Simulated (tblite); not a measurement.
Calculated harmonic vibrations of the isolated species, GFN2-xTB (tblite), most abundant isotopes, no scaling. Errors from tens to a few hundred cm⁻¹ against measured bands are possible. Modes of hydrogen on phosphorus and silicon can be 10 to 20 % off. One conformer each. Thermal functions are those of the rigid rotor and harmonic oscillator, without mixing of conformers.

Question: Order these by their zero-point energy, highest first (kJ/mol).
A. `CC[C@@H]1[C@H](C)[P@H+]1C`
B. `C/N=C/C1C[SiH2]C1`
C. `C#CCS[SiH2]SC`
D. `CC1=C(F)[P@@]1(C)=O`
E. `C#Cc1n[nH]nc1[SiH3]`
F. `C1C[C@@H](N2CC2)[SiH2]1`

Answer: A (476.5), F (386.5), B (380.5), C (269.3), D (238.0), E (210.2).

```
                   SMILES  atoms  mass (u)  symmetry number  modes under 300 cm⁻¹  ZPE (kJ/mol)  S translation (J/(mol K))  S rotation  S vibration      S     Cp
CC[C@@H]1[C@H](C)[P@H+]1C     21    117.08                1                     8         476.5                      168.3       119.7        122.8  410.8  162.3
  C1C[C@@H](N2CC2)[SiH2]1     18    113.07                1                     4         386.5                      167.8       116.9         77.7  362.3  136.3
        C/N=C/C1C[SiH2]C1     18    113.07                1                     5         380.5                      167.8       118.5        100.3  386.6  144.7
            C#CCS[SiH2]SC     15    147.98                1                     9         269.3                      171.2       124.1        151.4  446.7  163.2
      CC1=C(F)[P@@]1(C)=O     13    120.01                1                     7         238.0                      168.6       118.4         95.4  382.4  131.9
      C#Cc1n[nH]nc1[SiH3]     13    123.03                1                     5         210.2                      168.9       120.7         97.3  386.9  139.3
```

Entropies and Cp are for 298.15 K and 1 bar.

Timing: 5 of the runs behind this (GFN2-xTB harmonic vibrations; inputs of 13 to 21 atoms) took 0.35 to 1.9 s of wall time each (median 1 s), on one thread of various Arm Neoverse and Intel Xeon processors. The hosts were shared with other jobs.
